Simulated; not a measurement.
The indium ion In3+, configuration [Ar] 3d10 4p6 4d10 5p2 (not the ground configuration). All-electron calculation, Dirac Kohn-Sham, PBE, spin-unpolarised, spherical densities, finite nucleus; open shells fill j = l - 1/2 first; Fermi nuclear charge, rms radius 4.6156 fm. Program: a radial shooting solver on a logarithmic mesh with Libxc functionals.

Normalised radial functions P(r) = r R(r) (large component), r in bohr:

```
   r/bohr * 4d3/2, o 5p1/2 (the largest magnitude, 1.04, reaches the edge; | marks zero, & curves that meet)
 0.002761                             &
 0.003653                             &
 0.004873                             &
 0.006447                             &
 0.008599                             &
  0.01138                             *o
  0.01517                             *o
  0.02008                             * o
  0.02657                             * o
  0.03543                             |* o
  0.04688                             | * o
  0.06253                             |  *o
  0.08273                             |   o *
   0.1103                             | o      *
    0.146                           o |           *
   0.1932                        o    |              *
   0.2577                       o     |            *
   0.3409                          o  |     *
   0.4547                       *     |   o
   0.6016          *                  |        o
   0.8024  *                          |       o
    1.062   *                         o
    1.405          *       o          |
    1.874          o        *         |
    2.479           o             *   |
    3.306                 o          *|
    4.375                        o    *
    5.835                            o*
     7.72                             &
```

4d3/2: eigenvalue -63.096 eV, 1 radial node at r = 0.397 bohr, <r> = 1.06 bohr, 90 % of the charge inside 1.63 bohr. 5p1/2: eigenvalue -29.955 eV, 3 radial nodes at r = 0.128, 0.395, 1.06 bohr, <r> = 2.36 bohr, 90 % of the charge inside 3.40 bohr.

Time and hardware: the calculation behind this took 0.15 s on one thread (processor not recorded).
